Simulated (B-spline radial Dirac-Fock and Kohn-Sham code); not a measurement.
## Magnetic form factor of the 4d shell of Pa⁵¹⁺

System: Pa⁵¹⁺, 1s2 2s2 2p6 3s2 3p6 3d10 4s2 4p6 4d4.

These are calculated numbers from a radial B-spline solver; the model is configuration-average Dirac-Fock orbitals. ⟨j_K⟩ is the integral of the 4d radial density with the spherical Bessel function j_K(4πsr), s = sin θ/λ.

```csv
s (Å⁻¹),⟨j0⟩,⟨j2⟩,⟨j4⟩
0,1.0000,0.0000,0.0000
0.05,0.9979,0.0008,0.0000
0.1,0.9918,0.0033,0.0000
0.15,0.9816,0.0074,0.0000
0.2,0.9674,0.0130,0.0001
0.25,0.9495,0.0200,0.0001
0.3,0.9280,0.0284,0.0003
0.35,0.9031,0.0380,0.0005
0.4,0.8751,0.0487,0.0009
0.45,0.8443,0.0603,0.0014
0.5,0.8110,0.0727,0.0021
0.6,0.7382,0.0989,0.0042
0.7,0.6594,0.1259,0.0074
0.8,0.5775,0.1522,0.0118
0.9,0.4951,0.1765,0.0177
1,0.4148,0.1976,0.0249
1.1,0.3388,0.2146,0.0334
1.2,0.2688,0.2269,0.0430
1.4,0.1516,0.2363,0.0645
1.6,0.0685,0.2261,0.0865
```

Radial moments of the shell: ⟨r²⟩ = 0.1122, ⟨r⁴⟩ = 0.01833, ⟨r⁶⟩ = 0.003916 in powers of bohr.
